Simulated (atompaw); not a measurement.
# LDA (PW92) PAW (atompaw) dataset for Hf, scalar-relativistic all-electron reference.

atompaw 4.2.0.5 input, output lines left out:

```
Hf 72
LDA-PW scalarrelativistic loggrid 2001 logderivrange -2 5 176
6 6 5 4 0 0
6 1 0
5 2 2
0 0 0
c
c
c
c
c
v
c
c
c
c
v
c
c
v
c
2
3.00 2.25 2.65 2.25
y
0.05
n
y
0.45
n
y
0.75
n
bloechl sinc
bessel
```

All-electron outer shells of the reference configuration (LDA (PW92), scalar-relativistic, ld1.x):

| shell | level (eV) | outermost node (bohr) | outermost maximum (bohr) |
| --- | --- | --- | --- |
| 5p | -35.71 | 0.60 | 1.16 |
| 4f | -17.03 | – | 0.45 |
| 6s | -5.26 | 1.37 | 2.89 |
| 5d | -2.87 | 0.67 | 1.71 |
| 6p | -1.47 | 1.66 | 4.05 |

Task: Does this generation succeed?

Result: No. atompaw 4.2.0.5 stopped with "atompaw: The overlap operator has at least one negative eigenvalue!": the overlap operator built from these waves and projectors is not positive definite.

Run time: the atompaw run behind this lasted 21 s of wall time on one thread (processor not recorded).
